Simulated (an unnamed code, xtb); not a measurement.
Final energies of CH6Cl2Si2 (drawn as [SiH3][SiH2]C(Cl)Cl), multiplicity 1 in kcal/mol relative to the start "every atom displaced at random, sigma 0.10 A", each level at its own relaxed geometry (xtb for GFN2-xTB, else the unnamed code in def2-TZVP; the unnamed code runs restricted). A star marks a level that ends at another structure (bonds, symmetry or shape) than PBE0. A few starts can't show that the lowest structure is among them.

The structure taken as zero, at PBE0/def2-TZVP:

```xyz
11

Si    -1.8030    -0.2391     0.2738
Si     0.2410    -0.1925    -0.8684
C      1.6666     0.3610     0.2697
Cl     1.3780     2.0175     0.8434
Cl     1.8372    -0.7768     1.6240
H     -1.7671    -1.2343     1.3752
H     -2.8517    -0.6370    -0.7042
H     -2.1334     1.1021     0.8185
H      0.2036     0.7640    -2.0076
H      0.6011    -1.5412    -1.3841
H      2.6279     0.3763    -0.2404
```
Charge 0, spin multiplicity 1.

Some of these ends are very flat (a mode under 20 cm⁻¹), so their symmetry is not resolved and earns no star.

```tsv
start	ends at PBE0 as	GFN2-xTB	PBE	PBE0
H9 moved onto C3	lost Si–C, Si–H; formed Si–Cl, C–H (bonds: 1 Cl–Si, 2 C–Cl, 2 C–H, 4 H–Si, 1 Si–Si) (C1)	40.3*	48.4*	39.5
every atom displaced at random, sigma 0.10 A	same bonds (Cs)	0.0	0.0	0.0
```

* H9 moved onto C3, GFN2-xTB: complex of H4Si2 + CH2Cl2 (closest contact H···H 2.5 Å), ClCCl.[SiH][SiH3] (C1).
* H9 moved onto C3, PBE: complex of H4Si2 + CH2Cl2 (closest contact Si···H 2.0 Å), ClCCl.[SiH][SiH3] (C1).
